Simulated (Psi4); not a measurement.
Psi4 was given this input:
```
memory 2 GB

molecule mol {
0 1
C     0.895568   -0.626932    0.008948
C     2.362496   -0.211158    0.028295
C    -0.008376    0.594253    0.001829
H     0.672448   -1.235995    0.886785
H     0.694098   -1.230258   -0.878038
H     3.001061   -1.090297    0.033271
Cl   -1.726146    0.108846   -0.020821
H     2.603733    0.384592   -0.849005
H     2.582092    0.378857    0.915103
H     0.135530    1.199972    0.896784
H     0.157393    1.205765   -0.885371
}

set {
  basis def2-tzvp
  reference rks
}

energy('cam-b3lyp')
print_variables()
```

Question: What does this run give for the number of basis functions, nuclear repulsion energy, dipole moment, total energy?

Answer: 
The number of basis functions is 172 and the nuclear repulsion energy is 159.3134 Eh. The dipole moment is 2.14 D and the total energy comes out as -578.7367 Eh.
